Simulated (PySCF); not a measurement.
Screening by computed properties: pick the candidate that meets the target.

Species are written as SMILES; each is one conformer at its optimised geometry, gas phase, non-relativistic unless stated; the electronic structure was computed with PySCF and density fitting.

Dipoles, sizes and rotational constants follow the conformer. The torsions of the flexible species, by atom-mapped SMILES:
- `[Cl:1][B:2]([Cl:3])[BH2-:4][n+:5]1[cH:6][cH:7][cH:8][cH:9][cH:10]1`: Cl1–B2–B4–N5 174°, B2–B4–N5–C6 -99°
- `[CH:1]#[C:2][C@H:3]([C:4]#[N:5])[CH2:6][F:7]`: C2–C3–C6–F7 -61°
- `[N:1]#[C:2][C:3]#[C:4][CH2:5][CH2:6][F:7]`: C4–C5–C6–F7 180°
- `[H]/[N:7]=[CH:6]\[C:4](=[CH:3]\[C:2]#[CH:1])[F:5]`: C3–C4–C6–N7 -5°

Question: Wanted: dipole moment above 7 D (wB97X-D/def2-SVPD) and lowest singlet excitation below 6 eV (TDDFT wB97X-D/def2-SVPD), at PBE0-D3(BJ)/def2-SVP geometries. Which candidate meets both?
A. `C#C[C@H](C#N)CF`
B. `ClB(Cl)[BH2-][n+]1ccccc1`
C. `C(#CCCF)C#N`
D. `C=[CH][Cu]<-[S](C)C`

Answer: B. Computed values:
| species | dipole moment | lowest singlet excitation |
| --- | --- | --- |
| C#C[C@H](C#N)CF | 2.12 D | 6.54 eV |
| C(#CCCF)C#N | 3.33 D | 5.10 eV |
| C=[CH][Cu]<-[S](C)C | 6.74 D | 4.51 eV |
| ClB(Cl)[BH2-][n+]1ccccc1 | 7.60 D | 4.63 eV |

Question: Wanted: electronic spatial extent ⟨r²⟩ about the centre of nuclear charge between 830 bohr² and 1000 bohr² (wB97X-D/def2-SVPD) and static isotropic polarisability below 110 au (wB97X-D/def2-SVPD), at PBE0-D3(BJ)/def2-SVP geometries. Which candidate meets both?
A. `C=[CH][Cu]<-[S](C)C`
B. `ClB(Cl)[BH2-][N+]1=CC=CC=C1`
C. `[H]/N=C\C(F)=C\C#C`
D. `N#CC#CCCF`
E. `[C@@H](C#N)(CF)C#C`

Answer: C. Computed values:
| species | electronic spatial extent ⟨r²⟩ about the centre of nuclear charge | static isotropic polarisability |
| --- | --- | --- |
| [C@@H](C#N)(CF)C#C | 792 bohr² | 61.2 au |
| [H]/N=C\C(F)=C\C#C | 866 bohr² | 74.3 au |
| N#CC#CCCF | 1272 bohr² | 68.6 au |
| C=[CH][Cu]<-[S](C)C | 1376 bohr² | 98.8 au |
| ClB(Cl)[BH2-][N+]1=CC=CC=C1 | 2327 bohr² | 122.8 au |

Cost: 5 timed runs behind this (TDDFT wB97X-D/def2-SVPD; inputs of 11 to 17 atoms) took 22 s to 6.4 min of wall time each (median 27 s), on one thread of various Arm Neoverse and Intel Xeon processors (where recorded). Some hosts were shared, so the times are rough.
